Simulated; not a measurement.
Input for the program:
Input:
```yaml
crystal:
  periodic: [false, false, false]
  atoms:
    - {symbol: Cl, position_ang: [0.00000000, 0.00000000, -0.87782932]}
    - {symbol: O, position_ang: [0.00000000, 0.00000000, 1.04723499]}
basis:
  gaussian:
    orbitals: 6-311G__.json
hamiltonian:
  xc: hf
magnetization: {spin_polarized: true, initial_magnetization: 1}
scf: {lower_state_search: standard}
```
The basis file holds 6-311G** in the JSON format of the Basis Set Exchange.

Estimate the total energy that HF/6-311G** returns for this input.

-534.264055 Ha

Estimate the <S^2> that HF/6-311G** returns for this input.

1.276
